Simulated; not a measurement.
The actinium ion Ac+, [Rn] 7s2. All-electron calculation, non-relativistic Kohn-Sham, exchange-only B88, spin-polarised, spherical densities, point nucleus. Program: a radial shooting solver on a logarithmic mesh with Libxc functionals. Every spin shell is full or empty, so the densities are truly spherical. Functionals are evaluated on that one density, not self-consistently. Rank these exchange functionals by their error against the exact value of the orbitals, and give that value: LDA, PBE, OPTX, B86b, G96, revTPSS, r2SCAN, Tao-Mo, MVS.

Answer. Exact: -408.150 hartree. From best to worst, with 100 (|E| - |E exact|)/|E exact| (equal figures are ties): MVS +0.02, B86b -0.04, r2SCAN -0.24, PBE -0.37, G96 +0.43, Tao-Mo -0.87, revTPSS -0.93, OPTX +1.97, LDA -3.67.

Timing: the calculation behind this took 0.22 s of wall time on one thread (processor not recorded).
